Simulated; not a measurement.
Program: an electronic-structure code. Geometries: PBE0-D4/def2-TZVP. ΔE: electronic, gas phase. CBS: MP2 limit from def2 TZ/QZ plus the TZ coupled-cluster correction, frozen cores. Functionals use def2-TZVPP. B3LYP here is the variant with VWN-RPA as its local correlation; programs differ in this. For Ge outer-core shells are correlated without core-valence functions, which leaves a few kJ/mol of doubt a bond. Scalar relativity is left out up to krypton. Each species was taken in one conformer, which may not be the lowest.

`[CH3][GeH]([SiH3])[SH]` + `CC(C)B(O)O` → `COB(O)C(C)C` + `[SiH3][GeH2][SH]`  (substitution at a C–Ge bond)

`[CH3][GeH]([SiH3])[SH]`:

Cartesian coordinates in Å:
```
C 0.340 -1.497 -1.185
Ge -0.622 -0.105 -0.212
Si 0.789 1.635 0.601
S -1.506 -1.158 1.557
H 1.126 -1.918 -0.557
H 0.792 -1.078 -2.085
H -0.349 -2.292 -1.473
H -1.769 0.457 -1.081
H 1.333 2.457 -0.515
H 1.920 1.037 1.358
H 0.009 2.518 1.510
H -2.064 -0.056 2.083
```

`CC(C)B(O)O`:

```xyz
15

C    -0.159    1.493   -0.594
C     0.286    0.039   -0.422
C    -0.718   -0.922   -1.051
B     0.603   -0.276    1.095
O     0.014   -1.286    1.809
O     1.516    0.499    1.746
H    -0.293    1.741   -1.651
H     0.571    2.184   -0.171
H    -1.116    1.673   -0.094
H     1.242   -0.072   -0.953
H    -0.879   -0.696   -2.109
H    -1.697   -0.852   -0.563
H    -0.385   -1.963   -0.995
H    -0.618   -1.789    1.292
H     1.633    0.225    2.660
```

`COB(O)C(C)C`:

```xyz
18

C    -1.998    0.924    1.129
O    -1.846   -0.331    0.513
B    -0.664   -0.813    0.022
O    -0.721   -2.043   -0.566
C     0.716   -0.043    0.058
C     1.912   -0.970   -0.124
C     0.719    1.058   -1.009
H    -2.751    0.832    1.914
H    -1.067    1.281    1.577
H    -2.344    1.664    0.402
H    -1.616   -2.395   -0.558
H     0.813    0.449    1.036
H     1.951   -1.739    0.652
H     2.851   -0.409   -0.090
H     1.862   -1.486   -1.086
H     1.656    1.623   -0.983
H    -0.100    1.770   -0.878
H     0.625    0.628   -2.010
```

`[SiH3][GeH2][SH]`:

```xyz
9

Si    0.184   -0.700   -1.421
Ge    0.340    0.273    0.745
S    -1.722    0.954    1.264
H    -0.771   -1.838   -1.390
H     1.524   -1.193   -1.833
H    -0.288    0.318   -2.394
H     1.296    1.481    0.765
H     0.821   -0.743    1.799
H    -1.384    1.448    2.466
```

Is it downhill or uphill in electronic energy at CCSD(T)/CBS, and by how much? (Best estimate.)

Computed: Uphill: ΔE = +95.4 kJ/mol.

What do these levels give: r2SCAN-D4, PBE0-D4, ωB97X-V, B2PLYP, PBE, PBE0, B3LYP, HF/def2-TZVPP, MP2/def2-TZVPP, SCS-MP2/def2-TZVPP, SCS-MP2/def2-QZVPP, MP2/CBS(def2)? (Best estimate.)

The calculation gave: r2SCAN-D4 92.5, PBE0-D4 92.1, ωB97X-V 86.3, B2PLYP 90.5, PBE 90.5, PBE0 91.9, B3LYP 85.3, HF/def2-TZVPP 80.1, MP2/def2-TZVPP 102.3, SCS-MP2/def2-TZVPP 94.6, SCS-MP2/def2-QZVPP 95.3, MP2/CBS(def2) 104.0 kJ/mol.

Largest T1 diagnostic among the species: 0.012.

In def2-TZVPP, CCSD(T) changes the Hartree–Fock value by +13.6 kJ/mol (the triples alone add +1.1 kJ/mol) and MP2 changes it by +22.2 kJ/mol.

Wall times of runs on species here (9 to 18 atoms): PBE0-D4/def2-TZVPP single point (4 runs), 2 to 4.4 s each on 2 to 4 threads, plus one NVIDIA H100 GPU for 2 of the runs; r2SCAN-D4/def2-TZVPP single point (4 runs), 2.9 to 6.5 s each on 2 to 4 threads, plus one NVIDIA H100 GPU for 2 of the runs; wB97X-V/def2-TZVPP single point (4 runs), 2.6 to 12 s each on 2 to 4 threads, plus one NVIDIA H100 GPU for 2 of the runs; PBE0-D4/def2-TZVP relaxation (4 runs), 13 to 75 s each on 2 to 4 threads, plus one NVIDIA H100 GPU for 2 of the runs; CCSD(T)/def2-TZVPP single point (4 runs), 5.5 s to 3.3 min each on 2 to 4 threads, plus one NVIDIA H100 GPU for 2 of the runs; PBE0-D4/def2-TZVP vibrational analysis, 2.8 min on 2 threads. They ran on various AMD EPYC and Intel Xeon processors (where recorded). Some hosts and some GPUs were shared, so the times are rough. The program was a development build.
